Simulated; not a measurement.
A set of 12 reactions (germylene extrusion), with CCSD(T)/CBS values in kJ/mol:

| reaction | ΔE |
| --- | --- |
| `[F][GeH2][CH2][SiH3]` → `C[SiH3]` + `[F][GeH]` | 116.4 |
| `[NH2][GeH2][O][SiH](N)F` → `[NH2][GeH]` + `N[SiH](O)F` | 142.0 |
| `C[N](C)[GeH]([OH])[N](C)C` → `CNC` + `C[N](C)[Ge][OH]` | 55.7 |
| `[OH][GeH2][SeH]` → `[OH][GeH]` + H₂Se | 166.8 |
| `[GeH3]/[CH]=C\Br` → `C=CBr` + `[GeH2]` | 162.4 |
| `[OH][Ge]([OH])([F])[F]` → `[F][Ge][F]` + `OO` | 460.9 |
| `C[C](F)(F)[GeH3]` → `CC(F)F` + `[GeH2]` | 130.4 |
| `[CH3][Ge]([OH])([OH])[Cl]` → `CCl` + `[OH][Ge][OH]` | 200.9 |
| `[F][GeH2][CH2][SiH3]` → `FC[SiH3]` + `[GeH2]` | 343.1 |
| `[CH3][Ge]([OH])([OH])[Cl]` → `[CH3][Ge][Cl]` + `OO` | 541.9 |
| `C[O][Ge]([CH3])([OH])[OH]` → CH₃OH + `C[O][Ge][OH]` | 185.7 |
| `[OH][Ge]([OH])([F])[F]` → F₂ + `[OH][Ge][OH]` | 726.4 |

Program: an electronic-structure code. Geometries: PBE0-D4/def2-TZVP. ΔE: electronic, gas phase. CBS: MP2 limit from def2 TZ/QZ plus the TZ coupled-cluster correction, frozen cores. This one scheme is used for every species. Functionals use def2-TZVPP. B3LYP here is the variant with VWN-RPA as its local correlation; programs differ in this. For Br, Ge, Se outer-core shells are correlated without core-valence functions, which leaves a few kJ/mol of doubt a bond. Scalar relativity is left out up to krypton. One conformer a species, not always the lowest.

(1) Give the mean, mean absolute and largest difference (level minus CCSD(T)/CBS, kJ/mol) for: B3LYP-D4, ωB97X-V, ωB97M-V, r2SCAN, PBE0, HF/def2-TZVPP, CCSD/def2-TZVPP, CCSD(T)/def2-TZVPP, HF/def2-QZVPP, MP2/def2-QZVPP, SCS-MP2/def2-QZVPP, HF/CBS(def2), MP2/CBS(def2), CCSD/CBS(def2). (Estimate.)

The largest T1 diagnostic in the set is 0.016, for `[OH][GeH]` (customary mark 0.02).

CCSD(T)/CBS is a level of theory with its own doubt, and the functionals carry their triple-zeta basis error, so these figures describe this set and don't rank the functionals.

## Answers

(1) The calculation gave: 
| level | mean | mean absolute | largest |
| --- | --- | --- | --- |
| B3LYP-D4 | -26.1 | 26.1 | -41.0 |
| ωB97X-V | 1.8 | 4.9 | 11.4 |
| ωB97M-V | -12.2 | 12.2 | -21.7 |
| r2SCAN | 1.7 | 5.5 | 11.6 |
| PBE0 | -10.6 | 11.2 | -21.5 |
| HF/def2-TZVPP | -4.2 | 22.2 | 63.4 |
| CCSD/def2-TZVPP | 7.6 | 9.5 | 19.4 |
| CCSD(T)/def2-TZVPP | 8.7 | 8.7 | 15.1 |
| HF/def2-QZVPP | -4.6 | 23.7 | 68.7 |
| MP2/def2-QZVPP | 23.7 | 23.7 | 44.0 |
| SCS-MP2/def2-QZVPP | 9.5 | 9.5 | 24.8 |
| HF/CBS(def2) | -4.7 | 23.9 | 69.5 |
| MP2/CBS(def2) | 20.1 | 20.1 | 38.9 |
| CCSD/CBS(def2) | -1.1 | 3.8 | 10.6 |

Wall-clock times of runs on species here (2 to 22 atoms): PBE0-D4/def2-TZVPP single point (29 runs), 0.25 to 5.5 s each on 2 to 6 threads, plus one NVIDIA H100 GPU for 3 of the runs; wB97X-V/def2-TZVPP single point (29 runs), 0.5 to 12 s each on 2 to 6 threads, plus one NVIDIA H100 GPU for 3 of the runs; MP2/def2-QZVPP single point (16 runs), 6 to 29 s each on 2 to 6 threads, plus one NVIDIA H100 GPU for 3 of the runs; PBE0-D4/def2-TZVP vibrational analysis (22 runs), 1.4 s to 3.1 min each on 2 to 4 threads. They ran on various AMD EPYC, Arm Neoverse and Intel Xeon processors (where recorded). Some hosts and some GPUs were shared with other jobs. The program was a development build.
